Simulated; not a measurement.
Species: Ac+. Configuration: [Hg] 6p5 7s2 7p1 (not the ground configuration). Method: scalar-relativistic Kohn-Sham, r2SCAN, spin-polarised, spherical densities, finite nucleus; open shells are filled with parallel spins first (spin-orbit coupling, left out, can overturn this in heavy ions); meta-GGA in the generalised Kohn-Sham scheme; Fermi nuclear charge, rms radius 5.6697 fm; computed with a radial shooting solver on a logarithmic mesh with Libxc functionals.

Unscreened Slater integrals over Kohn-Sham orbitals (hartree). They are taken over the spin-up orbitals. Empty in this configuration: 6d.

integral,value
"F0(7p,7p)",0.19178
"F2(7p,7p)",0.10764
"F0(7p,7s)",0.20854
"G1(7p,7s)",0.12669
"F0(7p,6p)",0.23732
"F2(7p,6p)",0.063284
"G0(7p,6p)",0.011111
"G2(7p,6p)",0.015598
"F0(7p,6s)",0.24165
"G1(7p,6s)",0.019684
"F0(7p,6d)",0.22356
"F2(7p,6d)",0.091785
"G1(7p,6d)",0.055226
"G3(7p,6d)",0.042608
"F0(7s,7s)",0.23449
"F0(7s,6p)",0.28402
"G1(7s,6p)",0.027354
"F0(7s,6s)",0.29047
"G0(7s,6s)",0.012820
"F0(7s,6d)",0.26092
"G2(7s,6d)",0.093276
"F0(6p,6p)",0.47216
"F2(6p,6p)",0.25921
"F0(6p,6s)",0.51100
"G1(6p,6s)",0.32448
"F0(6p,6d)",0.36587
"F2(6p,6d)",0.17176
"G1(6p,6d)",0.18231
"G3(6p,6d)",0.11488
"F0(6s,6s)",0.56651
"F0(6s,6d)",0.38036
"G2(6s,6d)",0.091561
"F0(6d,6d)",0.31295
"F2(6d,6d)",0.16469
"F4(6d,6d)",0.10967

Derived for the open shells (J is the average intra-shell exchange parameter used in DFT+U). 6p: J = F2/5 = 0.05184 hartree. 7p: J = F2/5 = 0.02153 hartree.

Cost: the calculation behind this took 0.33 s of wall time on one thread (processor not recorded).
